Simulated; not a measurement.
The germanium ion Ge3+, configuration [Ar] 3d10 4s1.

Method: scalar-relativistic Kohn-Sham, exchange-only PBE, spin-unpolarised, spherical densities, point nucleus; computed with a radial shooting solver on a logarithmic mesh with Libxc functionals.

Energy parts (eV):
part                   energy
total              -57015.734
kinetic             58086.358
electron-nucleus  -136508.682
Hartree             23507.849
exchange            -2101.259

Orbitals (lengths in bohr, moments of r in powers of bohr; <r^-3> diverges for s and p1/2; r(max) is where P^2 peaks; r(90%) holds 90 % of the orbital's charge):
| orbital | occ. | eigenvalue (eV) | <r^-3> | r(max) | r(90%) | <r^2> |
|---|---|---|---|---|---|---|
| 1s | 2 | -10995.69 | - | 0.03073 | 0.0840 | 0.002973 |
| 2s | 2 | -1404.652 | - | 0.1760 | 0.325 | 0.05203 |
| 2p | 6 | -1231.746 | 995.0 | 0.1412 | 0.300 | 0.04135 |
| 3s | 2 | -200.9834 | - | 0.5423 | 0.933 | 0.4493 |
| 3p | 6 | -148.1569 | 134.7 | 0.5429 | 0.994 | 0.4920 |
| 3d | 10 | -61.7395 | 14.32 | 0.5029 | 1.23 | 0.6705 |
| 4s | 1 | -39.7844 | - | 1.627 | 2.73 | 3.930 |

The highest occupied level is 4s at -39.784 eV. For comparison, the ionisation energy in NIST's Atomic Spectra Database is 45.716 eV (measured). In exact Kohn-Sham theory the highest level is minus the ionisation energy, but local and semilocal functionals leave it too shallow, through self-interaction and a potential that decays too fast; potentials with the right tail come closer. Summed over all electrons, <r^2> = 14.84 bohr^2, which gives a Langevin (diamagnetic) susceptibility term of -11.8 x 10^-6 cm^3/mol.

Beside tabulated values, note that spin-unpolarised runs miss the spin-polarisation part of the exchange energy of open shells.

Cost: the run behind this took 0.12 s of wall time on one thread (processor not recorded).
